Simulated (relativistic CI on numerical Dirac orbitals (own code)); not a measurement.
## One change at a time: Sg88+

Base calculation: Dirac-Coulomb-Breit CI, KLI orbitals optimised for each configuration, model QED (radiative potential, 1s self-energy scaled to tabulated hydrogen-like ionisation energies), unscaled Slater integrals.

Configurations in the expansion (outside the closed core [Ne]): 3s²3p⁶, 3s²3p⁵3d, 3s3p⁶3d, 3s²3p⁵4s, 3s²3p⁵4p, 3s²3p⁵4d, 3s²3p⁵4f, 3s3p⁶4s, 3p⁶3d², 3p⁵3d³, 3p⁵3d²4s, 3p⁵3d²4p, 3p⁵3d²4d, 3p⁵3d²4f, 3p⁶3d4s, 3p⁵3d4s², 3p⁵3d4s4p, 3p⁵3d4s4d, 3p⁵3d4s4f. Double excitations out of closed p, d and f shells are left out; levels of such configurations are missing from the list, as are those of other unlisted configurations, and high levels can miss mixing partners.

Variants: (1) one mean potential for all configurations. Shifts of the energy above 3s²3p⁶ ¹S0, in eV, for the lowest level and the first level of each name with at least 55 % of one term (blank where a level changes its place among those of its configuration and J or its character, or is not in the variant):

| Level | Base | Δ(1) |
| --- | --- | --- |
| 3s²3p⁶ ¹S0 | 0.00 | 0.00 |
| 3s²3p⁵3d ³P°0 | 382.61 | -0.82 |
| 3s²3p⁵3d ³P°1 | 402.71 | -0.82 |
| 3s²3p⁵3d ³F°4 | 803.90 | -0.82 |
| 3s²3p⁵3d ³D°3 | 830.82 | -0.82 |
| 3s²3p⁵3d ¹P°1 | 877.30 | -0.83 |
| 3s²3p⁵3d ³F°2 | 2538.72 | -0.82 |
| 3s3p⁶3d ³D1 | 2936.50 | -0.62 |
| 3s3p⁶3d ³D2 | 2948.87 | -0.63 |
| 3s3p⁶3d ³D3 | 3347.26 | -0.64 |
| 3s3p⁶3d ¹D2 | 3371.45 | -0.64 |
| 3s²3p⁵4s ³P°2 | 5189.50 | -2.57 |
| 3s²3p⁵4s ¹P°1 | 5196.35 | -2.55 |
| 3p⁶3d² ³F2 | 5899.40 | -1.24 |

At this charge energies of transitions that change n are usually good to better than 1 %, and those within a shell (Δn = 0) to a few per cent.

Ionisation energy from the two ground configurations alone: base 13603.4 eV. The NIST ASD value (theoretical) is 13600 eV.

LS names give the leading component of a level, which can be under half, so a name can repeat, a term be missing and a line seem to break the LS rules.

Of two timed runs behind this, the shorter needed 0.9 s of wall time and the longer 1.1 s, on one thread of Intel Xeon 6975P-C (Granite Rapids). The hosts were shared with other jobs.
